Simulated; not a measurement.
Reactions of `F[SiH]1C[N]1[GeH3]`.

Program: an electronic-structure code. Geometries: PBE0-D4/def2-TZVP. ΔE: electronic, gas phase. CCSD(T)/CBS is the MP2 limit (def2-TZVPP, def2-QZVPP) plus CCSD(T) − MP2 in def2-TZVPP, frozen cores. This one scheme is used for every species. For Ge outer-core shells are correlated without core-valence functions, which leaves a few kJ/mol of doubt a bond. Scalar relativity is left out up to krypton. One conformer a species, not always the lowest.

(1) Order these by ΔE at CCSD(T)/CBS, lowest first. (Best estimate.)
A. `F[SiH]1C[N]1[GeH3]` + `FC(F)F` → `F[C](F)(F)[GeH3]` + `F[SiH]1CN1`
B. `F[SiH]1C[N]1[GeH3]` + `C[SiH2]F` → `F[SiH2][CH2][GeH3]` + `F[SiH]1CN1`
C. `F[SiH]1C[N]1[GeH3]` + `O[SiH](F)F` → `F[SiH](F)[O][GeH3]` + `F[SiH]1CN1`
D. `F[SiH]1C[N]1[GeH3]` + `NC1=C[SiH2]1` → `[GeH3][NH]C1=C[SiH2]1` + `F[SiH]1CN1`

Largest T1 diagnostic: 0.013, for `NC1=C[SiH2]1`.

Answers

(1) C (-14.2 kJ/mol), D (+13.6 kJ/mol), B (+32.0 kJ/mol), A (+65.8 kJ/mol).

Wall times of runs on species here: PBE0-D4/def2-TZVP vibrational analysis (9 runs), 11 s to 4 min each. They ran on 2 to 4 threads of various AMD EPYC and Arm Neoverse processors (where recorded). Some shared hosts; development build.
